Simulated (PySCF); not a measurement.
Isomers of C5H9NO3Si, mass 159.035 u with the commonest isotopes. The calculation used PBE0/pcSseg-1 in PySCF (dipole) on a GFN2-xTB geometry, gas phase. One conformer each, none proved a minimum here; rigid rotors.

Task: Order these by rotational constant A, smallest first.
A. `[CH3:1][CH2:2][O:3][c:4]1[n:5][o:6][cH:7][c:8]1[O:9][SiH3:10]` with C1–C2–O3–C4 73°, C2–O3–C4–N5 3°, C7–C8–O9–Si10 -178°
B. `[CH3:1][O:2][Si@@:3]([NH2:4])([OH:5])[c:6]1[cH:7][cH:8][cH:9][o:10]1` with C1–O2–Si3–N4 -175°, O2–Si3–N4–H 65° and -68°, O2–Si3–O5–H -174°, O2–Si3–C6–C7 138°
C. `[OH:1][CH2:2][CH2:3][c:4]1[n:5][o:6][cH:7][c:8]1[O:9][SiH3:10]` with H–O1–C2–C3 -52°, O1–C2–C3–C4 68°, C2–C3–C4–N5 -46°, C7–C8–O9–Si10 5°
D. `[CH2:1]=[N:2][C:3](=[CH2:4])[O:5][SiH2:6][O:7][C:8]([CH3:9])=[O:10]` with C1–N2–C3–C4 -43°, N2–C3–O5–Si6 6°, C3–O5–Si6–O7 180°, O5–Si6–O7–C8 -177°, Si6–O7–C8–C9 180°
E. `[CH3:1][O:2][CH2:3][c:4]1[n:5][o:6][cH:7][c:8]1[O:9][SiH3:10]` with C1–O2–C3–C4 74°, O2–C3–C4–N5 -69°, C7–C8–O9–Si10 3°

Result: A (1406 MHz), B (1831 MHz), E (1950 MHz), C (2205 MHz), D (3412 MHz).

Task: Order these by rotational constant C, largest first.
A. `[CH3:1][CH2:2][O:3][c:4]1[n:5][o:6][cH:7][c:8]1[O:9][SiH3:10]` with C1–C2–O3–C4 73°, C2–O3–C4–N5 3°, C7–C8–O9–Si10 -178°
B. `[OH:1][CH2:2][CH2:3][c:4]1[n:5][o:6][cH:7][c:8]1[O:9][SiH3:10]` with H–O1–C2–C3 -52°, O1–C2–C3–C4 68°, C2–C3–C4–N5 -46°, C7–C8–O9–Si10 5°
C. `[CH2:1]=[N:2][C:3](=[CH2:4])[O:5][SiH2:6][O:7][C:8]([CH3:9])=[O:10]` with C1–N2–C3–C4 -43°, N2–C3–O5–Si6 6°, C3–O5–Si6–O7 180°, O5–Si6–O7–C8 -177°, Si6–O7–C8–C9 180°
D. `[CH3:1][O:2][CH2:3][c:4]1[n:5][o:6][cH:7][c:8]1[O:9][SiH3:10]` with C1–O2–C3–C4 74°, O2–C3–C4–N5 -69°, C7–C8–O9–Si10 3°
E. `[CH2:1]=[C:2]([O:3][CH3:4])[SiH2:5]/[N:6]=[CH:7]\[C:8](=[O:9])[OH:10]` with C1–C2–O3–C4 1°, C1–C2–Si5–N6 -134°, C2–Si5–N6–C7 -89°, N6–C7–C8–O9 2°, C7–C8–O10–H 180°
F. `[CH3:1][O:2][Si@@:3]([NH2:4])([OH:5])[c:6]1[cH:7][cH:8][cH:9][o:10]1` with C1–O2–Si3–N4 -175°, O2–Si3–N4–H 65° and -68°, O2–Si3–O5–H -174°, O2–Si3–C6–C7 138°

Result: F (696.8 MHz), A (632.2 MHz), E (615.6 MHz), D (536.1 MHz), B (512.5 MHz), C (449.1 MHz).

Task: Order these by rotational constant B, smallest first.
A. `[CH3:1][CH2:2][O:3][c:4]1[n:5][o:6][cH:7][c:8]1[O:9][SiH3:10]` with C1–C2–O3–C4 73°, C2–O3–C4–N5 3°, C7–C8–O9–Si10 -178°
B. `[CH2:1]=[C:2]([O:3][CH3:4])[SiH2:5]/[N:6]=[CH:7]\[C:8](=[O:9])[OH:10]` with C1–C2–O3–C4 1°, C1–C2–Si5–N6 -134°, C2–Si5–N6–C7 -89°, N6–C7–C8–O9 2°, C7–C8–O10–H 180°
C. `[OH:1][CH2:2][CH2:3][c:4]1[n:5][o:6][cH:7][c:8]1[O:9][SiH3:10]` with H–O1–C2–C3 -52°, O1–C2–C3–C4 68°, C2–C3–C4–N5 -46°, C7–C8–O9–Si10 5°
D. `[CH2:1]=[N:2][C:3](=[CH2:4])[O:5][SiH2:6][O:7][C:8]([CH3:9])=[O:10]` with C1–N2–C3–C4 -43°, N2–C3–O5–Si6 6°, C3–O5–Si6–O7 180°, O5–Si6–O7–C8 -177°, Si6–O7–C8–C9 180°
E. `[CH3:1][O:2][Si@@:3]([NH2:4])([OH:5])[c:6]1[cH:7][cH:8][cH:9][o:10]1` with C1–O2–Si3–N4 -175°, O2–Si3–N4–H 65° and -68°, O2–Si3–O5–H -174°, O2–Si3–C6–C7 138°
F. `[CH3:1][O:2][CH2:3][c:4]1[n:5][o:6][cH:7][c:8]1[O:9][SiH3:10]` with C1–O2–C3–C4 74°, O2–C3–C4–N5 -69°, C7–C8–O9–Si10 3°

Result: D (506.0 MHz), C (641.5 MHz), F (690.6 MHz), B (751.0 MHz), E (862.7 MHz), A (1039 MHz).

```
                  SMILES  point group  Ia (u·Å²)  Ib (u·Å²)  Ic (u·Å²)      κ  μa (D)  μb (D)  μc (D)
   CO[Si@@](N)(O)c1ccco1           C1     276.02     585.82     725.23  -0.71    0.79    0.69    0.11
       COCc1nocc1O[SiH3]           C1     259.22     731.75     942.63  -0.78    2.88    0.40    0.25
C=C(OC)[SiH2]/N=C\C(=O)O           C1     279.84     672.93     820.93  -0.77    0.92    2.36    0.01
  C=NC(=C)O[SiH2]OC(C)=O           C1     148.12     998.69    1125.37  -0.96    2.38    0.82    1.17
       CCOc1nocc1O[SiH3]           C1     359.53     486.64     799.41   0.05    0.42    2.05    0.06
       OCCc1nocc1O[SiH3]           C1     229.21     787.84     986.11  -0.85    5.14    1.03    0.35
```

Run times: 6 timed runs behind this (PBE0/pcSseg-1 NMR shielding; inputs of 19 atoms) needed 53 s to 1.7 min of wall time each (median 85 s), on one thread of Arm Neoverse N1 or Arm Neoverse V2. The hosts were shared with other jobs.
